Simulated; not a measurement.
Reactions of `C[SiH2]CBr`.

Program: an electronic-structure code. Geometries: PBE0-D4/def2-TZVP. ΔE: electronic, gas phase. CBS: MP2 limit from def2 TZ/QZ plus the TZ coupled-cluster correction, frozen cores. This one scheme is used for every species. Double bonds are as drawn, so ΔE can hold a change between cis and trans. DFT in def2-TZVPP. For Br, Se outer-core shells are correlated without core-valence functions, which leaves a few kJ/mol of doubt a bond. Scalar relativity is left out up to krypton. One conformer a species, not always the lowest.

```tsv
reaction	PBE0-D4 (kJ/mol)	HF/CBS(def2) (kJ/mol)	ωB97X-V (kJ/mol)
`C[SiH2]CBr` + H–F → `FCBr` + `C[SiH3]`	83	63	76
`C[SiH2]CBr` + acetic acid → `C[SiH2]OC(C)=O` + `CBr`	-81	-108	-89
`C[SiH2]CBr` + `O[SiH2]B(F)Cl` → `C[SiH2]B(F)Cl` + `O[SiH2]CBr`	-7	-8	-7
`C[SiH2]CBr` + `COC(F)F` → `CO[SiH2]C` + `FC(F)CBr`	-68	-84	-74
`C[SiH2]CBr` + `[SiH3]Cl` → `C[SiH2]C[SiH2]Cl` + HBr	-75	-64	-71
`C[SiH2]CBr` + `OC(F)(F)F` → `C[SiH2]OC(F)(F)F` + `CBr`	-90	-118	-100
`C[SiH2]CBr` + `B[SeH]` → `B[Se][SiH2]C` + `CBr`	-66	-66	-61
`C[SiH2]CBr` + `C/C=C/Br` → `BrC[SiH2]Br` + `C/C=C/C`	-114	-128	-112
`C[SiH2]CBr` + `FC(F)N[SiH3]` → `C[SiH2]N[SiH3]` + `FC(F)CBr`	-48	-61	-50
`C[SiH2]CBr` + ethanol → `CCO[SiH2]C` + `CBr`	-90	-117	-98
```

**Question.** Give the CCSD(T)/CBS values in the same order. (An estimate is asked.)

**Answer.** The program gave: 95, -89, -8, -78, -72, -96, -63, -115, -55, -95 kJ/mol.

Largest T1 diagnostic: 0.015, for `CC(=O)O`.

Wall times of runs on species here (2 to 15 atoms): PBE0-D4/def2-TZVPP single point (27 runs), 0.15 to 9.5 s each on 2 to 4 threads, plus one NVIDIA H100 GPU for 4 of the runs; PBE0-D4/def2-TZVP vibrational analysis (17 runs), 1.2 s to 2.8 min each on 2 to 4 threads, plus one NVIDIA H100 GPU for one of the runs. They ran on various AMD EPYC, Arm Neoverse and Intel Xeon processors (where recorded). Some hosts and some GPUs were shared with other jobs. The program was a development build.
